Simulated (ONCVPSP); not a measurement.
# Fr (Z = 87): variants of one ONCV potential

Base potential:

```json
{
 "Element": "Fr (Z = 87)",
 "Generator": "ONCVPSP 4.0.1",
 "Type": "optimised norm-conserving Vanderbilt (ONCV)",
 "Functional": "LDA (Perdew-Wang 92)",
 "Relativity": "scalar-relativistic",
 "Frozen core": "[Xe] 4f14 5d10 6s2",
 "Valence charge": "7",
 "Reference configuration": "6p6 7s1",
 "Partial waves": "7s: rc 4.00 bohr, ncon 4, nbas 8, qcut 1.3 1/bohr, 2 projectors, debl 2.8 Ha; 6p: rc 3.35 bohr, ncon 3, nbas 8, qcut 5 1/bohr, 2 projectors, debl 1.4 Ha; d scattering state at 0.03 Ha: rc 3.95 bohr, ncon 4, nbas 8, qcut 2.1 1/bohr, 1 projector",
 "Local potential": "polynomial inside 2.45 bohr (lpopt 5, dvloc0 0 Ha)",
 "Core correction": "Teter function, fcfact 4, rcfact 1.25"
}
```

In the d channel the program set the typed energies aside and used 0.050 Ha.

All-electron outer shells of the reference configuration (LDA (PZ), scalar-relativistic, ld1.x):

| shell | level (eV) | outermost node (bohr) | outermost maximum (bohr) |
| --- | --- | --- | --- |
| 6p | -12.34 | 1.01 | 1.93 |
| 7s | -2.34 | 2.12 | 4.52 |

Cutoffs, loose and tight: the cutoffs (Ha) at which the residual kinetic energy of the hardest occupied pseudo-wave falls to 1 and 0.1 mHa per electron. They do not see the model core or the augmentation charge, which bear on the density cutoff. Test errors are all-electron minus pseudo excitation energies from the reference, over the configurations 6p6 7s0; 6p6 7s0.5; 6p6 7s0 7p1; 6p5 7s1. A dash means not determined; rows that change the core or the reference have their own tests. The largest error is taken over the tests solved by every variant that gives reliable tests at all: 6p6 7s0; 6p6 7s0 7p1; 6p6 7s0.5.

For the base: The cutoffs count occupied waves only; projector 2 of the s channel, the hardest unoccupied one, needs 14 Ha at the loose tolerance.

| change | outcome | cutoff, loose | cutoff, tight | bound ghosts | GHOST(+) flags above zero | largest test error (meV) |
| --- | --- | --- | --- | --- | --- | --- |
| base | generated, projector energies reset by the program | 4.4 Ha | 7.2 Ha | none | s | +0.9 |
| core correction Teter function, fcfact 4, rcfact 0.98 | generated, projector energies reset by the program | 4.4 Ha | 7.2 Ha | none | s | +1.1 |
| core correction Teter function, fcfact 4, rcfact 1.14 | generated, projector energies reset by the program | 4.4 Ha | 7.2 Ha | none | s | +1.0 |
| core correction Teter function, fcfact 4, rcfact 1.36 | generated, projector energies reset by the program | 4.4 Ha | 7.2 Ha | none | s | +0.6 |
| core correction Teter function, fcfact 4, rcfact 1.8 | generated, projector energies reset by the program | 4.4 Ha | 7.2 Ha | none | s | -16 |
| core correction Teter function, fcfact 4, rcfact 1.98 | generated, projector energies reset by the program | 4.4 Ha | 7.2 Ha | none | s | -44 |

Question: What comes out with this change to the base: core correction Teter function, fcfact 4, rcfact 1.66?

Answer: outcome: generated, projector energies reset by the program; cutoff, loose: 4.4 Ha; cutoff, tight: 7.2 Ha; bound ghosts: none; GHOST(+) flags above zero: s; largest test error (meV): -5.7.

Reading the sweep of the rcfact (base included, trends over the rows without a ghost): The loose cutoff stays near 4.4 Ha.

Time and hardware: 5 timed runs behind this took 6 s of wall time each, on one thread (processor not recorded).
